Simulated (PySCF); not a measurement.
## Static response to an electric field

C₃H₉F₂NSi₂.
Cartesian coordinates in Å at the GFN2-xTB level; atoms count from 1:
```
atom  x, y, z in Å
F1     3.157    1.669    1.953
Si2    2.868    0.441    0.965
F3     3.702    0.851   -0.340
C4     1.052    0.368    0.558
C5     0.553    0.311   -0.673
C6    -0.907    0.259   -1.020
N7    -1.820    0.274    0.091
Si8   -2.306   -1.143    0.936
H9     3.505   -0.722    1.536
H10    0.355    0.356    1.389
H11    1.210    0.315   -1.532
H12   -1.088   -0.656   -1.594
H13   -1.126    1.105   -1.686
H14   -1.763    1.141    0.603
H15   -2.878   -2.025   -0.082
H16   -3.283   -0.651    1.902
H17   -1.239   -1.881    1.633
```

Level: CAM-B3LYP/def2-SVPD (PySCF), static field, nuclei fixed, core orbitals frozen in the response. The polarisability tensor in these axes (au):

```
x   106.85   5.39   7.12
y     5.39  79.10  -2.23
z     7.12  -2.23  92.74
```

Question: Give the principal values, the mean and the anisotropy Δα = √{½[(α1 − α2)² + (α2 − α3)² + (α1 − α3)²]}.

Answer: Principal values 77.23, 91.09 and 110.37 au; mean 92.90 au = 13.77 Å³ = 15.32 × 10⁻⁴⁰ C²·m²/J; Δα = 28.83 au (31 % of the mean).

Question: What is the dipole moment, and where does it point?

Answer: (-1.94, -1.16, -0.55) D, 2.32 D in size, pointing from the negative to the positive side. Measured along this direction, the outermost atoms are F1 at the negative end and H15 at the positive end.

Question: Find the Langevin capture rate constant for NO+ (29.998 u) meeting this molecule (153.024 u), k = 2.342 × 10⁻⁹ cm³/s × √(α in Å³ / reduced mass in u).

Answer: The reduced mass is 25.08 u, so k = 1.74 × 10⁻⁹ cm³/s. The formula leaves out the permanent dipole, which adds to the capture rate.

Question: Rayleigh depolarisation ratio (linearly polarised light, static tensor)?

Answer: ρ = 3Δα²/(45ᾱ² + 4Δα²) = 2493.6/(388343 + 3324.8) = 0.00637.

Question: Give the principal axes and the span of the nuclei along them.

Answer: Largest value along (0.92, 0.13, 0.36), where the nuclei span 6.80 Å; middle along (-0.30, -0.30, 0.90), 4.76 Å; least along (-0.23, 0.94, 0.24), 2.90 Å. The response follows the extents in order.

Question: How large is μ²/3kT at 298 K beside α?

Answer: In Gaussian units μ²/3kT = 43.75 Å³ against 13.77 Å³, a ratio of 3.18; the Debye molar polarisation (4π/3)N_A(α + μ²/3kT) is 145.1 cm³/mol, leaving out the vibrational part.

The structure is a single GFN2-xTB conformer in the gas phase; no vibrational or solvent corrections.

The TDDFT CAM-B3LYP/def2-SVPD run behind this (17 atoms in its input) took 2.9 min on one thread of Intel Xeon at 2.5 GHz, with a peak memory of 1.2 GiB. The host was shared with other jobs, which can slow a run.
